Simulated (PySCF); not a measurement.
## How methods differ on the ionisation energy of Pu⁵⁴⁺

Pu⁵⁴⁺ [Kr] 4d4 [4d3/2^4, M_J = 0] → Pu⁵⁵⁺ [Kr] 4d3 [4d3/2^3, M_J = 3/2], as a difference of total energies. Calculation: PySCF 2.14, in an uncontracted even-tempered set (16 s from 8.6 bohr⁻², ratio 2.8; 14 p from 11 bohr⁻², ratio 2.8; 9 d from 11 bohr⁻², ratio 2.8; 3 f from 43 bohr⁻², ratio 3); the two-component X2C-1e Hamiltonian. Correlated levels: [Ar] 3d10 frozen; the 90 highest virtual spinors dropped. "Screened" scales the spin-orbit matrix elements by Boettger's factors to mimic the two-electron term; Breit and QED terms are absent.

```json
{"method": "GHF (spin-free)", "ionisation energy (eV)": "3258.5"}
{"method": "GMP2 (spin-free)", "ionisation energy (eV)": "3258.4"}
{"method": "GHF (screened spin-orbit)", "ionisation energy (eV)": "3292.0"}
{"method": "GMP2 (screened spin-orbit)", "ionisation energy (eV)": "3292.4"}
```

Breit and QED terms and the two-electron picture change are absent.

The spin-free rows relax to the high-spin LS determinant and lack the spin-orbit shift.

The labels give the starting determinants; with spin-orbit coupling the two ends relaxed to ⟨J²⟩ = 0.00, ⟨L²⟩ = 2.65, ⟨S²⟩ = 2.65 and ⟨J²⟩ = 3.75, ⟨L²⟩ = 7.65, ⟨S²⟩ = 2.23.

For comparison: 3290 ± 5 eV (theoretical estimate listed by NIST; NIST Atomic Spectra Database, ionization energies).
